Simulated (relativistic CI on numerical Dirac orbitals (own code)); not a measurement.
Line list: Electric-dipole lines, Rf6+

Calculated at this level of theory: Dirac-Coulomb-Breit CI, separate exchange-only KLI orbitals for each configuration, a model potential for QED, unscaled Slater integrals (own radial code, finite nucleus).

Configuration list (outside the closed core [Xe] 4f14): 5d¹⁰5f¹²6s²6p⁶, 5d¹⁰5f¹³6s²6p⁵, 5d¹⁰5f¹²6s²6p⁵6d, 5d¹⁰5f¹¹6s²6p⁶6d, 5d¹⁰5f¹¹6s²6p⁶7s, 5d¹⁰5f¹¹6s²6p⁶5g, 5d¹⁰5f¹²6s²6p⁵7s, 5d¹⁰5f¹¹6s²6p⁶7p, 5d¹⁰5f¹²6s6p⁶6d, 5d¹⁰5f¹²6s²6p⁵6g, 5d¹⁰5f¹³6s6p⁶, 5d¹⁰5f¹¹6s²6p⁶7d, 5d¹⁰5f¹¹6s²6p⁶8s, 5d¹⁰5f¹²6s6p⁶6f, 5d¹⁰5f¹¹6s²6p⁶8p, 5d¹⁰5f¹²6s²6p⁵7d, 5d¹⁰5f¹¹6s²6p⁶9s, 5d⁹5f¹³6s²6p⁶, 5d¹⁰5f¹³6p⁶6d, 5d¹⁰5f¹⁴6p⁶, 5d¹⁰5f¹⁴6p⁵6d, 5d¹⁰5f¹⁴6p⁵7s. Double excitations out of closed p, d and f shells are left out; levels of such configurations are missing from the list, as are those of other unlisted configurations, and high levels can miss mixing partners.

| λ vac (Å) | Lower | Upper | A (s⁻¹) | E lower (cm⁻¹) | E upper (cm⁻¹) |
| --- | --- | --- | --- | --- | --- |
| 334.13 | 5d¹⁰5f¹²6s²6p⁶ ³H6 [1] | 5d¹⁰5f¹²6s²6p⁵6d ³H°6 [360] | 2.38e+08 | 0 | 299281 |
| 334.86 | 5d¹⁰5f¹²6s²6p⁶ ³F4 [2] | 5d¹⁰5f¹¹6s²6p⁶7s ³F°4 [389] | 2.42e+08 | 4086 | 302719 |
| 336.23 | 5d¹⁰5f¹²6s²6p⁶ ³F4 [2] | 5d¹⁰5f¹¹6s²6p⁶6d ³I°5 [374] | 1.68e+08 | 4086 | 301500 |
| 337.68 | 5d¹⁰5f¹²6s²6p⁶ ³F4 [2] | 5d¹⁰5f¹²6s²6p⁵6d ³G°5 [365] | 1.85e+08 | 4086 | 300228 |
| 339.30 | 5d¹⁰5f¹²6s²6p⁶ ³H6 [1] | 5d¹⁰5f¹²6s²6p⁵6d ³G°5 [319] | 1.34e+08 | 0 | 294725 |
| 340.54 | 5d¹⁰5f¹²6s²6p⁶ ³F4 [2] | 5d¹⁰5f¹¹6s²6p⁶6d ³I°5 [347] | 2.09e+08 | 4086 | 297739 |
| 345.64 | 5d¹⁰5f¹²6s²6p⁶ ³H6 [1] | 5d¹⁰5f¹¹6s²6p⁶6d ³G°5 [273] | 2.12e+08 | 0 | 289315 |
| 367.24 | 5d¹⁰5f¹²6s²6p⁶ ¹D2 [3] | 5d¹⁰5f¹²6s²6p⁵6d ³F°3 [285] | 2.27e+08 | 18844 | 291144 |
| 368.53 | 5d¹⁰5f¹²6s²6p⁶ ³H6 [1] | 5d¹⁰5f¹¹6s²6p⁶6d ³I°6 [144] | 8.40e+07 | 0 | 271345 |
| 370.40 | 5d¹⁰5f¹²6s²6p⁶ ¹D2 [3] | 5d¹⁰5f¹¹6s²6p⁶6d ³D°1 [270] | 1.61e+09 | 18844 | 288820 |
| 375.07 | 5d¹⁰5f¹²6s²6p⁶ ³H6 [1] | 5d¹⁰5f¹¹6s²6p⁶6d ⁵G°6 [117] | 2.24e+08 | 0 | 266618 |
| 378.92 | 5d¹⁰5f¹²6s²6p⁶ ³F4 [2] | 5d¹⁰5f¹¹6s²6p⁶6d ³G°5 [123] | 2.50e+08 | 4086 | 267994 |
| 380.67 | 5d¹⁰5f¹²6s²6p⁶ ³F3 [6] | 5d¹⁰5f¹¹6s²6p⁶6d ³G°4 [287] | 2.48e+08 | 28469 | 291167 |
| 383.11 | 5d¹⁰5f¹²6s²6p⁶ ³H6 [1] | 5d¹⁰5f¹¹6s²6p⁶6d ³H°6 [97] | 1.18e+09 | 0 | 261024 |
| 388.59 | 5d¹⁰5f¹²6s²6p⁶ ³H5 [4] | 5d¹⁰5f¹¹6s²6p⁶6d ³H°5 [202] | 4.05e+08 | 22381 | 279720 |
| 395.52 | 5d¹⁰5f¹²6s²6p⁶ ¹I6 [10] | 5d¹⁰5f¹¹6s²6p⁶6d ³K°6 [383] | 3.69e+08 | 49334 | 302164 |
| 397.26 | 5d¹⁰5f¹²6s²6p⁶ ³H6 [1] | 5d¹⁰5f¹²6s²6p⁵6d ⁵G°6 [69] | 2.70e+08 | 0 | 251725 |
| 398.20 | 5d¹⁰5f¹²6s²6p⁶ ¹D2 [3] | 5d¹⁰5f¹¹6s²6p⁶6d ³D°3 [137] | 4.79e+08 | 18844 | 269975 |
| 401.41 | 5d¹⁰5f¹²6s²6p⁶ ³H5 [4] | 5d¹⁰5f¹¹6s²6p⁶6d ³H°5 [146] | 2.19e+08 | 22381 | 271506 |
| 404.43 | 5d¹⁰5f¹²6s²6p⁶ ³F4 [2] | 5d¹⁰5f¹¹6s²6p⁶6d ³I°5 [66] | 1.74e+08 | 4086 | 251348 |
| 406.23 | 5d¹⁰5f¹²6s²6p⁶ ³H6 [1] | 5d¹⁰5f¹¹6s²6p⁶6d ⁵G°6 [52] | 1.84e+08 | 0 | 246168 |
| 408.44 | 5d¹⁰5f¹²6s²6p⁶ ³P0 [8] | 5d¹⁰5f¹¹6s²6p⁶6d ³D°1 [270] | 6.34e+08 | 43986 | 288820 |
| 409.18 | 5d¹⁰5f¹²6s²6p⁶ ³H6 [1] | 5d¹⁰5f¹¹6s²6p⁶6d ³H°6 [51] | 1.66e+08 | 0 | 244392 |
| 412.69 | 5d¹⁰5f¹²6s²6p⁶ ³F4 [2] | 5d¹⁰5f¹¹6s²6p⁶6d ⁵F°5 [54] | 1.11e+08 | 4086 | 246397 |
| 420.93 | 5d¹⁰5f¹²6s²6p⁶ ³F4 [2] | 5d¹⁰5f¹¹6s²6p⁶6d ³G°5 [45] | 1.97e+08 | 4086 | 241655 |
| 429.96 | 5d¹⁰5f¹³6s²6p⁵ ³G5 [15] | 5d¹⁰5f¹²6s²6p⁵6d ³G°5 [388] | 2.05e+08 | 70133 | 302713 |
| 433.16 | 5d¹⁰5f¹³6s²6p⁵ ¹F3 [13] | 5d¹⁰5f¹²6s²6p⁵6d ³F°4 [352] | 3.67e+08 | 67925 | 298785 |
| 434.85 | 5d¹⁰5f¹³6s²6p⁵ ³G5 [15] | 5d¹⁰5f¹²6s²6p⁵6d ³H°6 [363] | 3.22e+08 | 70133 | 300099 |
| 437.01 | 5d¹⁰5f¹³6s²6p⁵ ³F4 [14] | 5d¹⁰5f¹²6s²6p⁵6d ³F°4 [344] | 2.86e+08 | 68671 | 297497 |
| 439.34 | 5d¹⁰5f¹³6s²6p⁵ ¹F3 [13] | 5d¹⁰5f¹¹6s²6p⁶6d ³G°4 [327] | 2.15e+08 | 67925 | 295541 |

Terms are leading LS components. Brackets give the number of a level in order of energy, since labels repeat. The list gives strong lines, with weight on those to low levels, without lines whose two gauges differ by over a factor of 2.5, among the lowest 400 of 4998 levels, so that lines to higher ones, which can be the strongest, are missing. Levels whose partners in the same complex of configurations lie outside the list can be far off, and so can their lines. Rates are taken at the computed energies, electric ones in the length gauge.

At this charge configurations can still be misplaced by up to about 7 % of their energy. Terms inside the open d or f shell come out 10 to 20 % too wide with unscaled integrals. Levels and lines within the n = 5 or 6 shells can be off by up to 10 % or somewhat more, and those that change n by about 2 %, since core polarisation is missing. Levels that differ in their count of f electrons can be misplaced by several ten thousand cm⁻¹, since the correlation energy of f electrons is missing or only estimated; rates across such gaps can be off by orders of magnitude.

LS names give the leading component of a level, which can be under half, so a name can repeat, a term be missing and a line seem to break the LS rules.

Timing: the calculation behind this needed 7.7 s of wall time on one thread of Arm Neoverse V1. The host was shared with other jobs.
